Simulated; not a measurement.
Species: the gold ion Au23+. Configuration: [Ar] 3d10 4s2 4p4 4d10 4f10 5d2 (not the ground configuration). Calculated with a radial shooting solver on a logarithmic mesh with Libxc functionals: scalar-relativistic Kohn-Sham, PBE, spin-polarised, spherical densities, point nucleus; open shells are filled with parallel spins first (spin-orbit coupling, left out, can overturn this in heavy ions).

X-ray form factor f0, the Fourier transform of the density (f0(0) = 56):

| sin(theta)/lambda (1/angstrom) | f0 (electrons) |
|---|---|
| 0.05 | 55.855 |
| 0.1 | 55.427 |
| 0.15 | 54.727 |
| 0.2 | 53.780 |
| 0.25 | 52.612 |
| 0.3 | 51.257 |
| 0.4 | 48.126 |
| 0.5 | 44.660 |
| 0.6 | 41.091 |
| 0.8 | 34.272 |
| 1 | 28.430 |
| 1.25 | 22.842 |
| 1.5 | 19.029 |
| 2 | 14.745 |

Time and hardware: the calculation behind this needed 0.26 s of wall time on one thread (processor not recorded).
